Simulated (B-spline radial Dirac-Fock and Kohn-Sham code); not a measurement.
**Cm³⁺: scattering cross sections and density moments**

System: curium as Cm³⁺ in the configuration [Rn] 5f7.

Input file task.json (cfg lists n, l and occupation; rrms is the nuclear radius in fm):

```json
{"items": [{
  "Z": 96,
  "q": 3,
  "cfg": [[1, 0, 2], [2, 0, 2], [2, 1, 6], [3, 0, 2], [3, 1, 6], [3, 2, 10], [4, 0, 2], [4, 1, 6], [4, 2, 10], [4, 3, 14], [5, 0, 2], [5, 1, 6], [5, 2, 10], [5, 3, 7], [6, 0, 2], [6, 1, 6]],
  "A": 247,
  "rrms": 5.8153,
  "do": ["scatter"],
  "s": [0.0, 0.09, 0.11, 0.13, 0.16, 0.2, 0.25, 0.3, 0.37, 0.46, 0.56, 0.69, 0.84, 1.03, 1.27, 1.56, 1.91, 2.34, 2.87, 3.52, 4.32, 5.29, 6.49],
  "pz": [0, 0.1, 0.2, 0.3, 0.4, 0.5, 0.6, 0.8, 1.0, 1.2, 1.4, 1.6, 1.8, 2.0, 2.5, 3.0, 4.0, 5.0, 7.0, 10.0, 15.0, 20.0, 30.0, 40.0, 60.0, 100.0],
  "hv_scatter": [5000, 8047.8, 10000, 20000, 30000, 100000, 200000, 500000]
}]}
```

Launch: `python xray_run.py task.json out`

The computed values come from an atomic code on a B-spline grid: Dirac-Fock densities.

* Sum of ⟨r⟩: 47.68 bohr
* Sum of ⟨r²⟩: 50.12 bohr²
* Sum of ⟨1/r⟩: 849.77 per bohr
* Langevin diamagnetic susceptibility: -39.7 × 10⁻⁶ cm³/mol
* Lamb shielding (α²/3)Σ⟨1/r⟩: 15080 ppm

Coherent scattering is the Thomson cross section weighted by f₀², without anomalous dispersion; incoherent scattering is Klein-Nishina weighted by S. The Lamb formula is the non-relativistic shielding expression. Electron correlation is left out.

```csv
hν (keV),coherent (b),incoherent (b),incoherent per electron (b)
5,3833,8.541,0.0918
8.0478,2827,13.34,0.143
10,2379,15.91,0.171
20,1178,25.16,0.271
30,696.6,30.16,0.324
100,111.6,37.57,0.404
200,33.67,34.44,0.370
500,6.302,26.05,0.280
```

Incoherent scattering overtakes coherent scattering between 100 and 200 keV.
